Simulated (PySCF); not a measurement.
B(H)3(HNMe2) cation (C2H10BN), SMILES B.CNC (of its parts, which are bonded in the computed structure), charge +1, multiplicity 2. Atoms are numbered in the order given.

```xyz
14

B      1.1678     0.3234     0.9000
H      2.1826    -0.4330     0.6650
H      2.0846     0.5925     0.0381
H      1.1422     0.9306     1.9231
C     -0.0045    -1.1472    -0.8530
N     -0.1531    -0.1596     0.2664
C     -0.9982     1.0257    -0.1366
H     -0.9982    -1.4581    -1.2001
H      0.5373    -0.6669    -1.6785
H      0.5540    -2.0217    -0.4955
H     -0.6663    -0.6300     1.0250
H     -1.9768     0.6657    -0.4805
H     -0.4897     1.5587    -0.9501
H     -1.1202     1.6911     0.7270
```
Charge +1, spin multiplicity 2.

Geometry optimised at B3LYP-D3(BJ)/def2-SVP. The spin state was assumed, not searched. The isomer is the one that the SMILES or the coordinates give; other isomers of the formula were not compared.

Method: M06-2X/def2-TZVP (PySCF).

ESP charges are fitted to the potential on shells at 1.4 to 2.0 van der Waals radii. Atomic charges (e):

```csv
atom,ESP fit,Mulliken,meta-Löwdin,Mulliken spin
B1,-0.23,-0.15,-0.13,0.56
H2,0.19,0.18,0.19,0.22
H3,0.20,0.19,0.19,0.21
H4,0.07,0.10,0.07,-0.01
C5,-0.53,-0.35,-0.23,0.00
N6,0.05,-0.16,-0.08,0.00
C7,-0.54,-0.34,-0.22,0.01
H8,0.23,0.20,0.15,0.00
H9,0.23,0.21,0.15,0.00
H10,0.22,0.21,0.15,0.00
H11,0.37,0.30,0.29,0.01
H12,0.23,0.20,0.15,0.01
H13,0.26,0.21,0.15,0.00
H14,0.24,0.21,0.16,0.00
```

Computed Mayer and Wiberg (Löwdin basis) orders of the bonds:
```json
[
 {"bond": "B1–H2", "Mayer": "0.70", "Wiberg": "0.67"},
 {"bond": "B1–H3", "Mayer": "0.70", "Wiberg": "0.68"},
 {"bond": "B1–H4", "Mayer": "0.99", "Wiberg": "0.93"},
 {"bond": "B1–N6", "Mayer": "0.89", "Wiberg": "1.17"},
 {"bond": "C5–N6", "Mayer": "0.90", "Wiberg": "1.17"},
 {"bond": "N6–C7", "Mayer": "0.90", "Wiberg": "1.14"},
 {"bond": "C5–H8", "Mayer": "0.95", "Wiberg": "0.91"},
 {"bond": "C5–H9", "Mayer": "0.94", "Wiberg": "0.90"},
 {"bond": "C5–H10", "Mayer": "0.95", "Wiberg": "0.91"},
 {"bond": "N6–H11", "Mayer": "0.87", "Wiberg": "0.77"},
 {"bond": "C7–H12", "Mayer": "0.95", "Wiberg": "0.91"},
 {"bond": "C7–H13", "Mayer": "0.94", "Wiberg": "0.90"},
 {"bond": "C7–H14", "Mayer": "0.95", "Wiberg": "0.90"}
]
```
